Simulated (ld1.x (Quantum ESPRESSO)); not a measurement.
Cutoff test, Ni, RRKJ

ld1.x (Quantum ESPRESSO) 7.5 input, shortened:

```
&input
   title='Ni', zed=28., rel=1, dft='PZ', iswitch=3,
   config='[Ar] 3d8 4s2 4p0'
 /
 &inputp
   pseudotype=2, tm=.false., rho0=0.005, lloc=1,
   nlcc=.false.
 /
3
3S  1  0   2.00   0.00  1.20  1.20  0.0
3D  3  2   8.00   0.00  1.35  1.35  0.0
3P  2  1   6.00   0.00  0.65  0.65  0.0
 &test
   configts(1)='3s2 3p6 3d8 4s2 4p0'
 /
```

Occupied shells without a wave of their own: 4s. They enter only through the test configuration that unscreens the potential.

The pseudo-atom Hamiltonian at the reference potential is diagonalised in spherical Bessel functions j_l(qr) that vanish at 20 bohr, with q² up to the cutoff. All-electron valence levels (Ry): 3s -8.1215, 4s -0.4311, 3d -0.6716, 3p -5.2373, 4p -0.0986.

Q: How do the lowest levels (Ry) of each channel move with the cutoff, and are there ghosts?

A:

| cutoff (Ry) | s #1 | s #2 | s #3 | d #1 | p #1 | p #2 | f #1 | f #2 | Σ f·Δε (mRy) |
| --- | --- | --- | --- | --- | --- | --- | --- | --- | --- |
| 8 | -5.6268 | -0.2584 | 0.0225 | 0.0643 | -1.4700 | -0.0030 | 0.1143 | 0.2429 | 33812.6 |
| 15 | -5.9055 | -0.2892 | 0.0195 | 0.0640 | -2.9397 | -0.0363 | 0.1143 | 0.2429 | 24372.2 |
| 25 | -6.0743 | -0.2964 | 0.0188 | 0.0633 | -4.2032 | -0.0668 | 0.1143 | 0.2429 | 16434.0 |
| 35 | -6.6004 | -0.3256 | 0.0162 | 0.0611 | -4.8503 | -0.0852 | 0.1143 | 0.2429 | 11423.3 |
| 50 | -7.4085 | -0.3750 | 0.0120 | -0.1928 | -5.1560 | -0.0957 | 0.1143 | 0.2429 | 5842.6 |
| 70 | -7.9195 | -0.4091 | 0.0093 | -0.5928 | -5.2210 | -0.0985 | 0.1143 | 0.2429 | 1162.8 |
| 100 | -8.1083 | -0.4228 | 0.0082 | -0.6707 | -5.2245 | -0.0987 | 0.1143 | 0.2429 | 112.9 |
| 140 | -8.1213 | -0.4240 | 0.0081 | -0.6715 | -5.2333 | -0.0989 | 0.1143 | 0.2429 | 25.7 |
| 180 | -8.1215 | -0.4240 | 0.0081 | -0.6716 | -5.2363 | -0.0990 | 0.1143 | 0.2429 | 6.8 |
| 260 | -8.1215 | -0.4240 | 0.0081 | -0.6716 | -5.2367 | -0.0990 | 0.1143 | 0.2429 | 3.6 |
| 400 | -8.1215 | -0.4240 | 0.0081 | -0.6716 | -5.2373 | -0.0990 | 0.1143 | 0.2429 | 0.0 |

Result: no extra level below or beside the all-electron valence levels (s, d, p, f tested); 10 mRy is reached at 180 Ry and 1 mRy at over 300 Ry.

Its largest configuration-test error is +472 meV.

Timing: the run behind this took 2 s of wall time on one thread (processor not recorded).
